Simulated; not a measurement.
Spin states of Mo(O)F4, started from a rough parent molecule geometry. Each multiplicity (1, 3, 5) was relaxed separately from this start (or a copy with other small noise):

```xyz
6

Mo     0.0760    -0.0393     0.0739
O      1.1656    -0.6606     1.0787
F     -1.1351     0.6335    -1.0481
F      0.0757     1.5797     0.8219
F      1.0179    -0.3275    -1.4055
F     -1.2001    -1.1858     0.4792
```

Charge 0. Energies are electronic, without zero-point terms. Only these multiplicities were tried. The multiplicity alone is fixed; the spatial state is the one that the search reached.

### Question
Give the order of the spin states from PBE0/def2-TZVP with def2 ECPs (unrestricted).

### Answer
Singlet < triplet < quintet. The singlet lies lowest; the triplet follows 51.3 kcal/mol above it. The singlet here is the trigonal-bipyramidal local minimum reached from this start, not the square pyramid (C4v, apical O) known for gas-phase MoOF4. That structure was not computed, and the gaps are measured from the C3v minimum.

| state | ΔE (kcal/mol) | <S²> | point group | bonding | Hessian |
|---|---|---|---|---|---|
| singlet | 0.0 | 0.00 | C3v | same bonds, trigonal bipyramidal, trans F/O | minimum |
| triplet | 51.3 | 2.01 | Cs | same bonds, five-coordinate with largest angles of 154° and 121°, trans F/F | minimum |
| quintet | 104.6 | 6.01 | C3v | same bonds, five-coordinate with largest angles of 180° and 116°, trans F/O | minimum |

- singlet: distances Mo1–O2 1.668 Å, Mo1–F3 1.904 Å, Mo1–F4 1.807 Å, Mo1–F5 1.807 Å, Mo1–F6 1.807 Å; angles at Mo1 86, 86, 86, 94, 94, 94, 119, 119, 119, 180°.
- triplet: distances Mo1–O2 1.850 Å, Mo1–F3 1.833 Å, Mo1–F4 1.858 Å, Mo1–F5 1.858 Å, Mo1–F6 1.795 Å; angles at Mo1 80, 80, 88, 88, 102, 102, 119, 121, 121, 154°.
- quintet: distances Mo1–O2 2.371 Å, Mo1–F3 1.864 Å, Mo1–F4 1.852 Å, Mo1–F5 1.852 Å, Mo1–F6 1.852 Å; angles at Mo1 78, 78, 78, 102, 102, 102, 116, 116, 116, 180°.

Spin–orbit coupling is left out, which matters for heavy atoms.
